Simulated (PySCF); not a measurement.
Structure problem from calculated spectra and properties.

Formula: C3H12Si2.

| Item | Value |
| --- | --- |
| Rotational structure | rotational constants A, B, C: 3.943, 1.634, 1.590 GHz [PBE0-D3(BJ)/def2-SVP] |
| UV, strongest line | among the 10 lowest singlet transitions: S5 at 7.88 eV (157 nm, f = 0.257) [TDDFT CAM-B3LYP/def2-SVPD] |
| UV, first state | lowest singlet excitation: 7.07 eV (175 nm, f = 0.031) [TDDFT CAM-B3LYP/def2-SVPD] |
| Triplet | lowest triplet excitation (Tamm–Dancoff): 6.28 eV [TDA CAM-B3LYP/def2-SVPD] |
| 13C NMR | chemical shifts (computed TMS as zero) by class: 21.2 (2 C), 11.6 (1 C) ppm [GIAO PBE0/pcSseg-1] |
| XPS | Si2p3/2 106.1, Si2p3/2 106.3, C1s 290.2, C1s 290.6 (×2), Si1s 1845.8, Si1s 1846.0 eV [ΔSCF SCAN, pcX-2 on the ionised atom, pcseg-1 elsewhere, spin-free X2C, 2p3/2 from a spin–orbit splitting computed afterwards within the 2p shell] |

The electronic properties come from PySCF, for the isolated species, density fitting. Levels stand in brackets. Isolated species at its PBE0-D3(BJ)/def2-SVP geometry (one conformer only). NMR values are class means; diastereotopic atoms form classes of their own.

Problem. What is the compound? Reason from the data.

Solution. Numbering: `[CH3:1][CH:2]([CH3:3])[SiH2:4][SiH3:5]`. Its formula, C3H12Si2, gives 0 degrees of unsaturation, so no ring and no π bond. 3 carbons fall into 2 classes; from least to most shielded: methyl carbon [C1/C3] (21.2 ppm, 2 C), sp3 carbon bound to silicon [C2] (11.6 ppm). The core levels belong to: Si2p3/2 106.1 eV, SiH2 silicon [Si4]; Si2p3/2 106.3 eV, SiH3 silicon [Si5]; C1s 290.2 eV, sp3 carbon bound to silicon [C2]; C1s 290.6 eV, methyl carbon [C1/C3]; Si1s 1845.8 eV, SiH2 silicon [Si4]; Si1s 1846.0 eV, SiH3 silicon [Si5]. One atom of each topological class was ionised and stands for its class. By its constants the optimised geometry is an asymmetric top. Structure: `CC([SiH2][SiH3])C`. Computed isomers that give other values at the same levels: `CCC[SiH2][SiH3]` (13C chemical shifts (computed TMS as zero) by class: 23.0 (1 C), 20.3 (1 C), 12.4 (1 C) ppm); `C[C@H]([SiH3])C[SiH3]` (rotational constant A: 5.932 GHz; this holds for the one conformer computed); `C[SiH2]CC[SiH3]` (rotational constant A: 10.499 GHz; this holds for the one conformer computed). The assignments are read from this structure; whether some other isomer fits the data as well wasn't checked.

Conformer computed: `[CH3:1][CH:2]([CH3:3])[SiH2:4][SiH3:5]`: C1–C2–Si4–Si5 -67°.

Run times: 7 timed runs behind this (inputs of 17 atoms) took 17 s to 2.1 min of wall time each (median 60 s), on one thread of Intel Xeon Platinum 8259CL (where recorded). For example: PBE0/pcSseg-1 NMR shielding (2 runs), 17 to 24 s each; PBE0-D3(BJ)/def2-SVP geometry optimisation (3 runs), 35 s to 1.7 min each; TDDFT CAM-B3LYP/def2-SVPD, 2.1 min. This isn't a like-for-like benchmark. Some hosts were shared with other jobs, which can slow a run.
